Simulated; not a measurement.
Total energies of [RuCp(CO)2]- (C₇H₅O₂Ru⁻) from the program at PBE-D4/def2-TZVPD, gas phase (1 Eh = 27.2114 eV = 2625.5 kJ/mol). The reference geometry is relaxed at r2SCAN-D4/def2-SVPD.

```json
{"state": "charge -1 singlet", "geometry": "reference", "energy (Eh)": "-514.99495"}
{"state": "charge 0 doublet", "geometry": "reference", "energy (Eh)": "-514.90636"}
{"state": "charge -1 triplet", "geometry": "relaxed at r2SCAN-D4/def2-SVPD", "energy (Eh)": "-514.93378"}
```

In the def2 sets Ru takes a core potential; there is no spin–orbit coupling.

Q: Work out the vertical ionisation energy to the doublet.

A: E(charge 0 doublet) − E(charge -1 singlet) = -514.90636 − (-514.99495) = 0.08859 Eh = 2.41 eV. For comparison, −ε of the highest occupied level is -0.15 eV at this level, 2.56 eV less.

Q: Which of the charge -1 states is lowest, and how far above it are the others?

A: The singlet. triplet: -514.93378 − (-514.99495) = 0.06117 Eh = 160.6 kJ/mol.

At PBE-D4/def2-TZVPD the highest occupied level of the charge -1 singlet lies above zero (up to 0.15 eV). By energy differences its removal costs 2.41 eV (vertical, to the charge 0 doublet, at PBE-D4/def2-TZVPD), and other spins of that charge weren't run; a positive level beside a positive removal energy at the same level points to self-interaction error. At PBE-D4/def2-TZVPD the highest occupied level of the charge -1 triplet lies above zero (up to 1.35 eV). It is a level of α spin, whose loss leaves a doublet; that state wasn't run at this geometry and level. The electron is either unbound and held by the finite basis, or the level is raised by self-interaction error.

Time and hardware: 3 timed runs behind this (PBE-D4/def2-TZVPD single point; inputs of 15 atoms) took 13 to 48 s of wall time each, on 4 threads of Arm Neoverse V1. Launch command: `dft run in.yaml --threads 4 --pin off --events-out ev --progress --plain --max-ram 8704MiB`. The hosts were shared, and the program was a development build.
